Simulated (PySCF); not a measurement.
Compound: CH₆N₂OSi₂.
Bonds: O1–C2 (double), C2–N3, N3–Si4, Si4–N5, N5–Si6, N3–Si6. Hydrogens: H7 on C2; H8, H9 on Si4; H10 on N5; H11, H12 on Si6.

Method: PySCF 2.14.0, PBE0-D3(BJ)/def2-SVP geometry optimisation, gas phase; density fitting, grid level 1; the optimiser is geomeTRIC in internal coordinates, started from a GFN2-xTB structure with every atom displaced at random (about 0.01 Å).

At the end of the run (lengths in Å): N3–Si4 1.773, Si4–H8 1.494, Si6–H12 1.490, Si6–H11 1.490, C2–N3 1.361, N5–H10 1.009, N3–Si6 1.783, O1–C2–N3 123.7°, Si4–N3–Si6 93.6°, C2–N3–Si4 139.5°, N3–Si4–N5 85.6°, O1–C2–N3–Si4 180°, C2–N3–Si4–N5 180°, N3–Si4–N5–Si6 0°, H11–Si6–N5–Si4 -115°.

Problem. These geometries were met on the way; a selection of coordinates is given. Order them by energy above the end point, lowest first.
A. N3–Si4 1.769, Si4–H8 1.493, Si6–H12 1.489, Si6–H11 1.490, C2–N3 1.363, N5–H10 1.010, N3–Si6 1.779, O1–C2–N3 123.2°, Si4–N3–Si6 94.2°, C2–N3–Si4 138.6°, N3–Si4–N5 85.0°, O1–C2–N3–Si4 180°, C2–N3–Si4–N5 179°, N3–Si4–N5–Si6 0°, H11–Si6–N5–Si4 -115°
B. N3–Si4 1.776, Si4–H8 1.494, Si6–H12 1.490, Si6–H11 1.490, C2–N3 1.362, N5–H10 1.009, N3–Si6 1.780, O1–C2–N3 129.5°, Si4–N3–Si6 93.8°, C2–N3–Si4 139.6°, N3–Si4–N5 85.2°, O1–C2–N3–Si4 180°, C2–N3–Si4–N5 179°, N3–Si4–N5–Si6 0°, H11–Si6–N5–Si4 -116°
C. N3–Si4 1.786, Si4–H8 1.498, Si6–H12 1.493, Si6–H11 1.490, C2–N3 1.358, N5–H10 1.009, N3–Si6 1.784, O1–C2–N3 122.2°, Si4–N3–Si6 92.6°, C2–N3–Si4 141.2°, N3–Si4–N5 86.3°, O1–C2–N3–Si4 -178°, C2–N3–Si4–N5 179°, N3–Si4–N5–Si6 0°, H11–Si6–N5–Si4 -116°
D. N3–Si4 1.713, Si4–H8 1.455, Si6–H12 1.452, Si6–H11 1.461, C2–N3 1.346, N5–H10 0.998, N3–Si6 1.773, O1–C2–N3 126.3°, Si4–N3–Si6 98.4°, C2–N3–Si4 135.3°, N3–Si4–N5 82.9°, O1–C2–N3–Si4 180°, C2–N3–Si4–N5 180°, N3–Si4–N5–Si6 0°, H11–Si6–N5–Si4 -111°

Solution. A (0.005 eV), C (0.022 eV), B (0.059 eV), D (0.249 eV).

```
step  E above end (eV)  rms distance from the end, all atoms (Å)  largest force (eV/Å)  rms shift of all bonds from the end (Å)
   4             0.005                                     0.012                 0.377                                    0.002
   1             0.022                                     0.032                 0.785                                    0.004
   2             0.059                                     0.035                 1.266                                    0.002
   0             0.249                                     0.073                 2.296                                    0.026
```

Rows stand in the order of the answer.

Time and hardware: the PBE0-D3(BJ)/def2-SVP geometry optimisation behind this (12 atoms in its input) needed 54 s of wall time on one thread of Intel Xeon Platinum 8488C, with a peak memory of 0.49 GiB. The host was shared with other jobs.
